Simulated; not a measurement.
Results of a calculation; reference values are marked as such.
Species: the americium ion Am3+. Configuration: [Rn] 5f6.

Level of theory: scalar-relativistic Kohn-Sham, AM05, spin-polarised, spherical densities, finite nucleus; open shells are filled with parallel spins first (spin-orbit coupling, left out, can overturn this in heavy ions); Fermi nuclear charge, rms radius 5.9048 fm (a radial shooting solver on a logarithmic mesh with Libxc functionals).

Energy parts (hartree):
part                       energy
total                 -30350.6847
kinetic                36128.5697
electron-nucleus      -77154.7277
Hartree                11161.0698
exchange-correlation    -485.5965

Orbitals (lengths in bohr, moments of r in powers of bohr; <r^-3> diverges for s and p1/2; r(max) is where P^2 peaks):
orbital,occ.,eigenvalue (hartree),r(max),<r^2>,<r^-3>,<r>
1s down,1,-4606.223,0.007669,0.0002392,-,0.01302
1s up,1,-4606.223,0.007669,0.0002392,-,0.01302
2s up,1,-872.9304,0.04598,0.003557,-,0.05462
2s down,1,-872.9291,0.04598,0.003557,-,0.05462
2p up,3,-717.7812,0.03963,0.003233,54450,0.05133
2p down,3,-717.7800,0.03963,0.003233,54450,0.05133
3s up,1,-223.4377,0.1304,0.02279,-,0.1410
3s down,1,-223.4134,0.1304,0.02279,-,0.1410
3p up,3,-180.6841,0.1339,0.02473,13370,0.1459
3p down,3,-180.6588,0.1339,0.02472,13370,0.1459
3d up,5,-145.2449,0.1096,0.02064,1443,0.1329
3d down,5,-145.2246,0.1096,0.02064,1444,0.1329
4s up,1,-58.70168,0.2898,0.1044,-,0.3043
4s down,1,-58.68412,0.2898,0.1044,-,0.3043
4p up,3,-44.74308,0.3112,0.1229,3579,0.3290
4p down,3,-44.72712,0.3112,0.1229,3578,0.3290
4d up,5,-31.28602,0.3139,0.1335,354.4,0.3407
4d down,5,-31.26841,0.3139,0.1334,354.4,0.3407
4f up,7,-17.24812,0.2705,0.1301,80.34,0.3339
4f down,7,-17.22276,0.2706,0.1299,80.35,0.3338
5s up,1,-14.01770,0.5968,0.4387,-,0.6266
5s down,1,-13.93770,0.5961,0.4368,-,0.6252
5p up,3,-9.62551,0.6648,0.5608,880.4,0.7069
5p down,3,-9.52353,0.6636,0.5576,888.1,0.7049
5d up,5,-5.16321,0.7475,0.7703,71.91,0.8238
5d down,5,-5.03995,0.7451,0.7660,72.73,0.8212
6s up,1,-2.90367,1.257,2.075,-,1.364
6s down,1,-2.78113,1.262,2.116,-,1.377
6p up,3,-1.82867,1.501,3.111,148.6,1.667
6p down,3,-1.73731,1.517,3.223,140.3,1.696
5f up,6,-1.13595,0.9488,1.823,7.998,1.231
5f down,0,-1.01109,0.9464,1.945,7.793,1.264

The highest occupied level is 5f up at -30.911 eV. Spin moment in Bohr magnetons: 6. The electron density at the nucleus is 8.727e+06 e/bohr^3 (large components only). For comparison, the ionisation energy in NIST's Atomic Spectra Database is 36.8 eV (semi-empirical). In exact Kohn-Sham theory the highest level is minus the ionisation energy, but local and semilocal functionals leave it too shallow, through self-interaction and a potential that decays too fast; potentials with the right tail come closer. Summed over all electrons, <r^2> = 50.57 bohr^2, which gives a Langevin (diamagnetic) susceptibility term of -40.1 x 10^-6 cm^3/mol. The density falls to 0.001 e/bohr^3 at r = 3.46 bohr.

Run on one thread of a shared host, so times are rough (Arm Neoverse N1): 0.44 s of CPU time, 0.44 s wall, 15 iterations on 2259 mesh points.
